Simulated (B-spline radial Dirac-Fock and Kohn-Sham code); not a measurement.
**Auger decay of the 2p3/2 hole in Fl**

System: neutral flerovium, configuration [Rn] 5f14 6d10 7s2 7p2 (predicted ground configuration).

Input of the calculation (task.json; shells as n, l, electrons):

```json
{"items": [{
  "Z": 114,
  "q": 0,
  "cfg": [[1, 0, 2], [2, 0, 2], [2, 1, 6], [3, 0, 2], [3, 1, 6], [3, 2, 10], [4, 0, 2], [4, 1, 6], [4, 2, 10], [4, 3, 14], [5, 0, 2], [5, 1, 6], [5, 2, 10], [5, 3, 14], [6, 0, 2], [6, 1, 6], [6, 2, 10], [7, 0, 2], [7, 1, 2]],
  "A": 290,
  "rrms": 6.1036,
  "do": ["binding", "quiet", "decay"],
  "holes": ["K", "L1", "L2", "L3", "M1", "M2", "M3", "M4", "M5", "N1", "N2", "N3", "N4", "N5", "N6", "N7"]
}]}
```

Command: `python xray_run.py task.json out`

Model: a relativistic independent-particle model: LDA orbitals of the hole state, radiative multipoles to third order, Auger rates from the Coulomb interaction with a continuum orbital, Dirac-Fock energies. Program: a radial finite-basis atomic code. Kinetic energies are configuration averages from the vacuum level; the two-hole energies are estimated from single-hole states.

```tsv
transition	kinetic energy (eV)	width (meV)	share (%)
L3-M1M3	9256.0	210	3.5
L3-M2M3	9765.7	362	5.9
L3-M3M3	12670.5	332	5.4
L3-M3M4	13474.1	385	6.3
L3-M3M5	13963.4	421	6.9
L3-M4M5	14752.6	929	15.2
L3-M5M5	15238.4	547	9.0
L3-M4N5	19676.7	168	2.8
L3-M5N4	20020.9	201	3.3
L3-M5N5	20157.9	229	3.8
```

The listed channels hold 62 % of the non-radiative rate. Summed by principal shells, of 6.09 eV in all: LMM 58.4 %, LMN 28.2 %, LMO 7.1 %, LNN 3.1 %, LNO 1.5 %, LMP 1.1 %.
